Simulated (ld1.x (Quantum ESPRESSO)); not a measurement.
# Scattering properties, PAW potential for hydrogen

hydrogen, PAW, made with ld1.x (Quantum ESPRESSO) 7.5 (PBE, scalar-relativistic). Core none, reference 1s1. Waves: 1s (bound): rcut 0.80, rcutus 0.95 bohr; 1s channel at 4.35 Ry: rcut 0.80, rcutus 0.95 bohr. Local part: all-electron potential smoothed inside 0.75 bohr (lloc = -1). Core correction: none. Augmentation charge: PSQ, inside the norm-conserving radii.

The phase is arctan(r·u′/u) with u = r·R(r), unwrapped; energies in Ry, scanned from -2 to 5 Ry. A pole is an energy at which the radial function vanishes at the test radius. The pseudo phase is shifted by a multiple of π to meet the all-electron one at the reference energy, and phase errors are pseudo minus all-electron; the curves can meet again beyond the range given. Levels narrower than the energy grid can be missing from the lists of poles.

Question: For each channel, where are the poles, and over which energies does the pseudopotential scatter like the atom?

Answer:

```tsv
channel	radius (bohr)	reference energy (Ry)	poles, all-electron	poles, pseudo	unbroken range about the reference energy with phases within 0.05 rad	phase error 1 Ry above the reference energy (rad)
s	1.04	-0.48	4.74	4.74	the whole range	+0.000
```

Phases in the s channel:

```csv
E (Ry),all-electron,pseudo
-2.00,0.684,0.685
-1.52,0.531,0.531
-1.04,0.321,0.321
-0.56,0.043,0.043
-0.08,-0.282,-0.282
0.40,-0.597,-0.597
0.88,-0.855,-0.855
1.36,-1.047,-1.047
1.84,-1.188,-1.188
2.32,-1.292,-1.292
2.80,-1.373,-1.373
3.28,-1.436,-1.436
3.76,-1.488,-1.488
4.24,-1.532,-1.532
4.72,-1.570,-1.570
```

Time and hardware: the calculation behind this took 0.36 s of wall time on one thread (processor not recorded).
